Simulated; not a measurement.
C$_{3}$H$_{9}$SeSi, charge +1, triplet, at a GFN2-xTB geometry of the parent state (a state made from the parent by changing its charge; the spin is typed, not shown lowest); the program with HF/3-21G.

Input for the program:
Input:
```yaml
crystal:
  periodic: [false, false, false]
  atoms:
    - {symbol: C, position_ang: [-0.76446931, 1.38227735, -1.66547708]}
    - {symbol: Si, position_ang: [-0.19635877, -0.20186911, -0.77004154]}
    - {symbol: C, position_ang: [1.35620887, -0.93436835, -1.59892814]}
    - {symbol: C, position_ang: [-1.60254119, -1.48707637, -0.69955950]}
    - {symbol: Se, position_ang: [0.35592034, 0.36590839, 1.39577896]}
    - {symbol: H, position_ang: [-1.03758786, 1.17054236, -2.69410661]}
    - {symbol: H, position_ang: [-1.62721545, 1.81949401, -1.17220591]}
    - {symbol: H, position_ang: [0.02454878, 2.12805111, -1.67429123]}
    - {symbol: H, position_ang: [1.70101109, -1.81628711, -1.06776293]}
    - {symbol: H, position_ang: [1.15062495, -1.21987870, -2.62543836]}
    - {symbol: H, position_ang: [2.16887662, -0.21442966, -1.60700013]}
    - {symbol: H, position_ang: [-1.90234878, -1.79018813, -1.69742864]}
    - {symbol: H, position_ang: [-2.47463344, -1.08185854, -0.19551649]}
    - {symbol: H, position_ang: [-1.29073474, -2.37515889, -0.15836460]}
basis:
  gaussian:
    orbitals: 3-21G.json
hamiltonian:
  xc: hf
total_charge: 1
magnetization: {spin_polarized: true, initial_magnetization: 2}
```
The basis file holds 3-21G in the JSON format of the Basis Set Exchange.

The log (banner, timings and long lists left out):

```
Functional definition: HF
900 factors; integrals over basis functions are off by at most 1.1e-3 eV
mean field evaluation 1: about -76020.2601 eV, gradient 2.8e1 eV
mean field evaluation 2: about -76020.4936 eV, gradient 2.8e1 eV
mean field evaluation 4: about -76024.7431 eV, gradient 1.9e0 eV
mean field evaluation 8: about -76024.8041 eV, gradient 1.6e-1 eV
mean field evaluation 16: about -76024.8050 eV, gradient 2.4e-5 eV
mean field -76024.80504453 eV, -2793.8600539226 hartree, gradient 2.4e-5 eV, S^2 2.008473; 0 other end points of the search recorded, 0 dependent functions left out
reference -76024.80504453 eV, -2793.8600539226 hartree; 38, 36 occupied and 43, 45 virtual orbitals, 900 factors
Total energy: -76024.80504453 eV, -2793.8600539226 hartree
```
